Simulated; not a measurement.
All-electron atom: the scandium ion Sc2+ in [Ne] 3s1.75 3p6 3d1 4p0.25 (fractional occupations, a model configuration).

Method: non-relativistic Kohn-Sham, LDA (Slater exchange, Perdew-Zunger correlation), spin-unpolarised, spherical densities, point nucleus; computed with a radial shooting solver on a logarithmic mesh with Libxc functionals.

Energy parts (eV):
| part | energy |
|---|---|
| total | -20609.913 |
| kinetic | 20579.791 |
| electron-nucleus | -48508.602 |
| Hartree | 8310.367 |
| exchange-correlation | -991.469 |

Orbitals (lengths in bohr, moments of r in powers of bohr; r(90%) holds 90 % of the orbital's charge):
orbital	occ.	eigenvalue (eV)	r(90%)	<1/r>
1s	2	-4377.783	0.131	20.49
2s	2	-486.6597	0.540	4.238
2p	6	-405.9821	0.509	4.179
3s	1.75	-71.7619	1.61	1.304
3p	6	-51.0690	1.78	1.186
3d	1	-20.0747	2.53	0.8727
4p	0.25	-12.5909	5.19	0.3715

The highest occupied level is 4p at -12.591 eV. The density falls to 0.001 e/bohr^3 at r = 3.39 bohr.

Cost: the calculation behind this took 0.09 s of wall time on one thread (processor not recorded).
